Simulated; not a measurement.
Reactions of C₁₀H₂₂S, SMILES `CCCCCCCCCCS`.

Isolated molecules relaxed with PBE0-D4/def2-TZVP; ΔE leaves out vibrations. CCSD(T)/CBS is the MP2 limit (def2-TZVPP, def2-QZVPP) plus CCSD(T) − MP2 in def2-TZVPP, frozen cores. This one scheme is used for every species. One conformer a species, not always the lowest.

```json
{"reaction": "`CCCCCCCCCCS` + `CCO` → `CCCCCCCCCCO` + `CCS`", "CCSD(T)/CBS(def2) (kJ/mol)": "?"}
{"reaction": "`CCCCCCCCCCS` + `CC` → `CCCCCCCCCCCC` + H₂S", "CCSD(T)/CBS(def2) (kJ/mol)": "-6"}
{"reaction": "`CCCCCCCCCCS` + CH₄ → `CCCCCS` + `CCCCCC`", "CCSD(T)/CBS(def2) (kJ/mol)": "9"}
{"reaction": "`CCCCCCCCCCS` + `C=CC` → `C=CCCCCCCCCCC` + CH₃SH", "CCSD(T)/CBS(def2) (kJ/mol)": "7"}
{"reaction": "`CCCCCCCCCCS` + `CCCCC` → `CCCCCCCS` + `CCCCCCCC`", "CCSD(T)/CBS(def2) (kJ/mol)": "-1"}
{"reaction": "`CCCCCCCCCCS` + HCl → `CCCCCCl` + `CCCCCS`", "CCSD(T)/CBS(def2) (kJ/mol)": "?"}
{"reaction": "`CCCCCCCCCCS` + `CCO` → `CCCCCCCCO` + `CCCCS`", "CCSD(T)/CBS(def2) (kJ/mol)": "?"}
{"reaction": "`CCCCCCCCCCS` + H–F → `FCS` + `CCCCCCCCC`", "CCSD(T)/CBS(def2) (kJ/mol)": "60"}
{"reaction": "`CCCCCCCCCCS` + H₂S → `SCCS` + `CCCCCCCC`", "CCSD(T)/CBS(def2) (kJ/mol)": "5"}
{"reaction": "`CCCCCCCCCCS` + `OCF` → `CCCOCF` + `CCCCCCCS`", "CCSD(T)/CBS(def2) (kJ/mol)": "33"}
```

(1) Fill in the missing values. (An estimate is asked.)

Largest T1 diagnostic: 0.011, for `FCS`.

Answers

(1) Computed: `CCCCCCCCCCS` + `CCO` → `CCCCCCCCCCO` + `CCS`: +1.4 kJ/mol; `CCCCCCCCCCS` + HCl → `CCCCCCl` + `CCCCCS`: +11.7 kJ/mol; `CCCCCCCCCCS` + `CCO` → `CCCCCCCCO` + `CCCCS`: -2.0 kJ/mol.

Wall-clock times of runs on species here (2 to 38 atoms): PBE0-D4/def2-TZVPP single point (26 runs), 0.15 to 13 s each on 2 to 11 threads, plus one NVIDIA H100 GPU for 13 of the runs; PBE0-D4/def2-TZVP vibrational analysis (12 runs), 1.2 s to 4.7 min each on 2 to 4 threads. They ran on various AMD EPYC, Arm Neoverse and Intel Xeon processors (where recorded). Some hosts and some GPUs were shared, so the times are rough. The program was a development build.
